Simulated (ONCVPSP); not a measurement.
Pseudopotential generation for Pa: ONCV, revPBE, fully relativistic.

ONCVPSP 4.0.1 input, shortened (lines: element, Z, core and valence counts, functional; n l f; lmax; l rc ep ncon nbas qcut; lloc lpopt rc5 dvloc0; l nproj debl; icmod fcfact rcfact), revPBE, fully relativistic:

```
  Pa 91.00   13    6  -102130      upf
    1    0    2.00
    2    0    2.00
    2    1    6.00
    3    0    2.00
    3    1    6.00
    3    2   10.00
    4    0    2.00
    4    1    6.00
    4    2   10.00
    4    3   14.00
    5    0    2.00
    5    1    6.00
    5    2   10.00
    5    3    2.00
    6    0    2.00
    6    1    6.00
    6    2    1.00
    7    0    1.75
    7    1    0.25
    3
    0    2.90    0.00    4    8    4.00
    1    3.65    0.00    5    8    3.40
    2    2.65    0.00    4    7    3.20
    3    1.75    0.00    4    8    9.10
    4    4    1.65    6.00
    0    2    2.50
    1    2    0.90
    2    2    3.60
    3    3    1.80
    0    0.00    0.00
```

Open shells are filled in proportion to 2j + 1.

All-electron outer shells of the reference configuration (revPBE, scalar-relativistic, ld1.x):

```csv
shell,level (eV),outermost node (bohr),outermost maximum (bohr)
5p,-197.25,0.41,0.71
5d,-93.44,0.43,0.82
6s,-46.00,0.80,1.39
6p,-22.73,0.91,1.65
7s,-4.33,1.79,3.54
5f,-2.67,0.45,1.11
6d,-2.60,1.10,2.46
7p,-1.31,2.27,4.96
```

Problem. Estimate the cutoffs (Ha) at which the residual kinetic energy of the hardest occupied pseudo-wave falls to 1 and 0.1 mHa per electron.

Solution. 34 Ha and 38 Ha.

Problem. What does a ghost test show?

Solution. No bound ghost flagged; GHOST(+) flagged for s at 26.8 eV.

Problem. Which valence shell sets the plane-wave cutoff?

Solution. 5f: 34 Ha for 1 mHa per electron, against 5 Ha for 7s.

Problem. Tests: 5f2 6s2 6p6 6d1 7s2 7p0; 5f2 6s2 6p6 6d1 7s1 7p0; 5f2 6s2 6p6 6d1 7s0 7p0; 5f2 6s2 6p6 6d1.5 7s1.5 7p0. Which has the largest error in its energy relative to the reference configuration, and how large is it?

Solution. 5f2 6s2 6p6 6d1 7s0 7p0, with -2.2 meV (all-electron minus pseudo) on +17.48 eV.

Cost: the ONCVPSP run behind this needed 13 s of wall time on one thread (processor not recorded).
